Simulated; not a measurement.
Values are calculated unless marked as measured or tabulated.
Effect of the nuclear size on the protactinium ion Pa+, [Rn] 5f2 7s2. Code: a radial shooting solver on a logarithmic mesh with Libxc functionals. Model: Dirac Kohn-Sham, exchange-only LDA, spin-unpolarised, spherical densities, finite nucleus; open shells are shared between the two j in proportion to 2j + 1; Fermi nuclear charge, rms radius 5.6995 fm. The rms radius is varied about that value; shifts are against it.

| rms radius (fm) | total energy shift (eV) | density at nucleus (e/bohr^3) | 1s1/2 shift (meV) | 2s1/2 shift (meV) | 6s1/2 shift (meV) | 6p1/2 shift (meV) | 7s1/2 shift (meV) | 5f7/2 shift (meV) | 7p1/2 (empty) shift (meV) |
|---|---|---|---|---|---|---|---|---|---|
| 4.8503 | -89.8 | 6.228e+06 | -34900 | -5810 | -16.1 | 1.33 | -1.60 | 3.17 | 0.653 |
| 5.2606 | -47.2 | 5.956e+06 | -18400 | -3060 | -8.49 | 0.700 | -0.840 | 1.67 | 0.343 |
| 5.6995 | 0 | 5.698e+06 | 0.000 | 0.000 | 0.000 | 0.000 | 0.000 | 0.000 | 0.000 |
| 6.0871 | 43.1 | 5.495e+06 | 16800 | 2790 | 7.75 | -0.637 | 0.767 | -1.52 | -0.313 |
| 7.1244 | 165 | 5.037e+06 | 64000 | 10600 | 29.5 | -2.42 | 2.92 | -5.81 | -1.19 |

Slopes of the eigenvalues against <r^2> in GHz/fm^2, as finite differences over the two radii next to the reference (eigenvalue slopes, not the field-shift constants of lines): 1s1/2 905000, 2s1/2 151000, 6s1/2 419, 6p1/2 -34.5, 7s1/2 41.4, 5f7/2 -82.2, 7p1/2 (empty) -16.9.

Cost: 5 timed runs behind this took 0.23 s of wall time each, on one thread (processor not recorded).
